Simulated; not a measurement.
Reactions of `CB(O)C=[Se]`.

Gas-phase electronic energies from the program, PBE0-D4/def2-TZVP geometries. CBS: MP2 limit from def2 TZ/QZ plus the TZ coupled-cluster correction, frozen cores. This one scheme is used for every species, atoms too. Open shells (•) are unrestricted, without spin–orbit coupling. Spin–orbit coupling would lower the free atoms: a little for B, C, O; clearly for Se. For Se outer-core shells are correlated without core-valence functions, so the limit isn't a true one: a few kJ/mol of doubt a bond, and 10 to 20 or more in all where bonds break to atoms. Scalar relativity is left out up to krypton. One conformer a species, not always the lowest.

```json
{"reaction": "`CB(O)C=[Se]` + NH₃ → `CB(N)C=[Se]` + H₂O", "HF/CBS(def2) (eV)": "0.21", "CCSD(T)/CBS(def2) (eV)": "0.15"}
{"reaction": "`CB(O)C=[Se]` + `CBN` → `CBNC=[Se]` + `CBO`", "HF/CBS(def2) (eV)": "0.04", "CCSD(T)/CBS(def2) (eV)": "0.30"}
{"reaction": "`CB(O)C=[Se]` + HCl → `ClC=[Se]` + `CBO`", "HF/CBS(def2) (eV)": "0.75", "CCSD(T)/CBS(def2) (eV)": "0.79"}
{"reaction": "`CB(O)C=[Se]` → B• + 2 C• + 5 H• + O• + Se•", "HF/CBS(def2) (eV)": "29.63", "CCSD(T)/CBS(def2) (eV)": "40.89"}
{"reaction": "`CB(O)C=[Se]` + CH₃NH₂ → `CNB(C)O` + `C=[Se]`", "HF/CBS(def2) (eV)": "-0.93", "CCSD(T)/CBS(def2) (eV)": "-0.80"}
{"reaction": "`CB(O)C=[Se]` + `CC` → `CCB(C)O` + `C=[Se]`", "HF/CBS(def2) (eV)": "0.29", "CCSD(T)/CBS(def2) (eV)": "0.33"}
{"reaction": "`CB(O)C=[Se]` + H₂ → `CBC=[Se]` + H₂O", "HF/CBS(def2) (eV)": "1.23", "CCSD(T)/CBS(def2) (eV)": "1.29"}
{"reaction": "`CB(O)C=[Se]` + H₂O → `CB(O)O` + `C=[Se]`", "HF/CBS(def2) (eV)": "-1.21", "CCSD(T)/CBS(def2) (eV)": "-0.90"}
{"reaction": "`CB(O)C=[Se]` + `OCF` → `CB(O)OCF` + `C=[Se]`", "HF/CBS(def2) (eV)": "-1.22", "CCSD(T)/CBS(def2) (eV)": "-0.99"}
{"reaction": "`CB(O)C=[Se]` + CH₃SH → `CSB(C)O` + `C=[Se]`", "HF/CBS(def2) (eV)": "-0.44", "CCSD(T)/CBS(def2) (eV)": "-0.43"}
```

Largest T1 diagnostic: 0.018, for `CBC=[Se]`.

Wall-clock times of runs on species here (2 to 14 atoms): PBE0-D4/def2-TZVP relaxation (21 runs), 0.15 to 83 s each; PBE0-D4/def2-TZVP vibrational analysis (18 runs), 0.15 s to 7.5 min each. They ran on 2 to 4 threads of various AMD EPYC, Arm Neoverse and Intel Xeon processors (where recorded). Some hosts were shared with other jobs. The program was a development build.
